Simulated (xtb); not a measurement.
ClPb (SMILES [Cl][Pb]), doublet, geometry from GFN2-xTB (such geometries of metal compounds can be far from the true shape) (the spin is typed, not shown lowest).

Here is a job for xtb.
```
$ xtb mol.xyz --gfn 2 --uhf 1 --json

# file mol.xyz
2

Pb    -0.00000000    -0.00000000    -0.43472468
Cl     0.00000000     0.00000000     2.09690730
```

### Question
What total energy does GFN2-xTB (xtb 6.7.1) give?

### Answer
-6.8576 Eh

### Question
Give the partial charges in atom order at the level GFN2-xTB.

### Answer
Pb1 0.47, Cl2 -0.47

### Question
What is the computed dipole moment (GFN2-xTB)?

### Answer
6.03 D
